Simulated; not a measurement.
Consider the substitution at a C–Si bond: `C[SiH](N)[GeH2][NH2]` + `[OH][In]([OH])[SH]` → `C[O][In]([OH])[SH]` + `N[SiH2][GeH2][NH2]`.

Gas-phase electronic energies from the program, PBE0-D4/def2-TZVP geometries. CCSD(T)/CBS adds triple-zeta CCSD(T) − MP2 to the extrapolated MP2 energy (def2 sets, frozen cores). DFT in def2-TZVPP. def2 core potentials past Kr. For Ge, In outer-core shells are correlated without core-valence functions, which leaves a few kJ/mol of doubt a bond. Scalar relativity is left out up to krypton. Each species was taken in one conformer, which may not be the lowest.

`C[SiH](N)[GeH2][NH2]`:

```xyz
15

C     1.659   -0.777   -1.383
Si   -0.112   -0.418   -0.908
N    -0.501    1.241   -1.161
Ge   -0.541   -0.636    1.433
N    -1.055    1.081    1.942
H     2.353   -0.159   -0.809
H     1.900   -1.828   -1.203
H     1.823   -0.577   -2.445
H    -0.970   -1.385   -1.665
H    -1.169    1.658   -0.529
H    -0.562    1.638   -2.085
H     0.671   -1.166    2.247
H    -1.744   -1.533    1.784
H    -1.464    1.120    2.866
H    -0.287    1.740    1.916
```

`[OH][In]([OH])[SH]`:

Cartesian coordinates in Å:
```
O 1.716 -0.956 -0.570
In 0.071 -0.033 0.024
O -1.178 0.404 -1.440
S -0.459 0.545 2.252
H 2.320 -1.167 0.145
H -0.841 0.114 -2.292
H -1.629 1.093 1.882
```

`C[O][In]([OH])[SH]`:

```xyz
10

C     1.554   -0.457    0.971
O     0.577   -0.932    0.075
In   -0.885    0.222   -0.567
O    -0.739    2.099    0.036
S    -2.568   -0.675   -1.960
H     1.776    0.611    0.853
H     1.253   -0.621    2.013
H     2.483   -1.013    0.798
H    -1.439    2.664   -0.301
H    -2.012   -1.898   -1.919
```

`N[SiH2][GeH2][NH2]`:

```xyz
12

N    -1.988   -0.330    0.180
Si   -0.658    0.254    1.118
Ge    1.133    0.689   -0.405
N     1.686   -0.819   -1.332
H    -2.742   -0.812    0.644
H    -2.347    0.242   -0.568
H    -0.942    1.461    1.958
H    -0.283   -0.841    2.055
H     2.381    1.239    0.312
H     0.683    1.708   -1.474
H     0.910   -1.311   -1.757
H     2.166   -1.480   -0.732
```

```
         level  ΔE (kJ/mol)
       PBE0-D4        113.1
       ωB97X-V        108.5
           PBE        107.0
        r2SCAN        111.7
MP2/def2-TZVPP        119.7
 HF/def2-QZVPP         93.3
 MP2/CBS(def2)        123.4
CCSD/CBS(def2)        113.4
```

**Question.** What does CCSD(T)/CBS give? (An estimate is asked.)

**Answer.** Computed: +114.7 kJ/mol. The listed levels differ from it by -1.6, -6.2, -7.7, -3.0, 5.0, -21.4, 8.7, -1.3 kJ/mol.

Largest T1 diagnostic among the species: 0.016.

The D4 term adds +5.3 kJ/mol with B3LYP and +2.9 kJ/mol with PBE0; it sums over pairs of atoms, weighted by their polarisabilities, and B3LYP, whose exchange is more repulsive, gets the larger term. From PBE to PBE0 (25 % exact exchange), in def2-TZVPP and without D4, ΔE moves by +3.2 kJ/mol.

B3LYP here is the variant with VWN-RPA as its local correlation; programs differ in this.

CCSD(T)/CBS has its own doubt, a few kJ/mol and more with outer-core shells, so smaller differences from it don't rank the levels.

Wall-clock times of runs on species here (7 to 15 atoms): PBE0-D4/def2-TZVPP single point (4 runs), 1.8 to 4.9 s each on 2 to 4 threads, plus one NVIDIA H100 GPU for one of the runs; wB97X-V/def2-TZVPP single point (4 runs), 4.7 to 12 s each on 2 to 4 threads, plus one NVIDIA H100 GPU for one of the runs; MP2/def2-QZVPP single point (4 runs), 8.5 to 23 s each on 2 to 4 threads, plus one NVIDIA H100 GPU for 2 of the runs; CCSD(T)/def2-TZVPP single point (4 runs), 12 s to 3.2 min each on 2 to 4 threads, plus one NVIDIA H100 GPU for 2 of the runs; PBE0-D4/def2-TZVP relaxation (4 runs), 16 s to 2.2 min each on 2 to 4 threads, plus one NVIDIA H100 GPU for 2 of the runs; PBE0-D4/def2-TZVP vibrational analysis, 67 s on 4 threads. They ran on AMD EPYC 7R13 or Arm Neoverse V2. The hosts and some GPUs were shared, so the times are rough. The program was a development build.
